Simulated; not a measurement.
The numbers below are computed, except where a source is named.
All-electron atom: the mendelevium ion Md3+ in [Rn] 5f12 (the NIST ground configuration). Level of theory: scalar-relativistic Kohn-Sham, r2SCAN, spin-polarised, spherical densities, finite nucleus; open shells are filled with parallel spins first (spin-orbit coupling, left out, can overturn this in heavy ions); meta-GGA in the generalised Kohn-Sham scheme; Fermi nuclear charge, rms radius 5.89 fm (estimated from 0.836 A^(1/3) + 0.57 fm) (a radial shooting solver on a logarithmic mesh with Libxc functionals).

Radial electron density D(r) = 4 pi r^2 rho(r):

```
   r/bohr * D(r) (the largest magnitude, 203, reaches the edge; | marks zero)
0.0007712 |      *
 0.001029 |         *
 0.001383 |             *
 0.001845 |                  *
  0.00246 |                        *
 0.003308 |                              *
 0.004412 |                                    *
 0.005931 |                                       *
 0.007911 |                                        *
  0.01064 |                                     *
  0.01419 |                                  *
  0.01907 |                                     *
  0.02544 |                                              *
  0.03393 |                                                      *
  0.04562 |                                                   *
  0.06084 |                                           *
   0.0818 |                                                *
   0.1091 |                                                     *
   0.1467 |                                        *
   0.1956 |                                   *
    0.263 |                                        *
   0.3508 |                         *
   0.4679 |              *
   0.6291 |             *
    0.839 |         *
    1.128 |     *
    1.505 |  *
    2.023 |*
    2.698 *
    3.627 *
    4.838 *
```

D(r) has 5 maxima, at r = 0.00702, 0.0368, 0.105, 0.251, 0.567 bohr, and minima at 0.0148, 0.0649, 0.181, 0.511 bohr, inside which lie 1.81, 10.67, 30.16, 63.40 electrons.

Cost: the calculation behind this needed 0.34 s of wall time on one thread (processor not recorded).
